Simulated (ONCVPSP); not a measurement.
# An all-electron radial function and its pseudo partner (mendelevium (Md))

Columns: radius, all-electron u(r) and pseudo u(r) of the 6d shell (level -1.42 eV) of mendelevium in the configuration [Xe] 4f14 5d10 5f12 6s2 6p6 6d1.5 7s1.5; PBEsol, scalar-relativistic, ONCV scheme, ONCVPSP 4.0.1.

```csv
r (bohr),all-electron,pseudo
0.132,-0.0118,0.0008
0.265,0.1381,0.0060
0.398,-0.0744,0.0196
0.530,-0.2216,0.0442
0.663,-0.2082,0.0815
0.795,-0.0985,0.1302
0.928,0.0427,0.1889
1.060,0.1770,0.2534
1.193,0.2916,0.3204
1.325,0.3815,0.3848
1.458,0.4497,0.4437
1.590,0.4984,0.4931
1.723,0.5320,0.5317
1.855,0.5531,0.5579
1.988,0.5649,0.5726
2.120,0.5694,0.5770
2.252,0.5685,0.5738
2.385,0.5635,0.5660
2.518,0.5556,0.5561
2.650,0.5456,0.5456
2.782,0.5341,0.5341
2.915,0.5215,0.5215
3.048,0.5081,0.5081
3.180,0.4943,0.4943
3.312,0.4801,0.4801
3.445,0.4657,0.4657
```

**Question.** How many radial nodes do the two functions have?

**Answer.** The all-electron 6d function has n − l − 1 = 3; the pseudo-wave has 0, since the states of the same l below it are removed with the core.

**Question.** At about which radius was the pseudo-wave matched?

**Answer.** 2.65 bohr, where the columns begin to agree (steps of 0.13 bohr).

**Question.** Where does each function peak?

**Answer.** Outermost all-electron maximum near 2.12 bohr, pseudo maximum near 2.12 bohr (to the table’s step).

**Question.** Is the pseudo-wave norm-conserving?

**Answer.** Yes: the ONCV scheme keeps the norm inside the radius equal to the all-electron one, which fixes the energy derivative of the logarithmic derivative at the level.

Cost: the ONCVPSP run behind this needed 9.8 s (wall time) on one thread (processor not recorded).
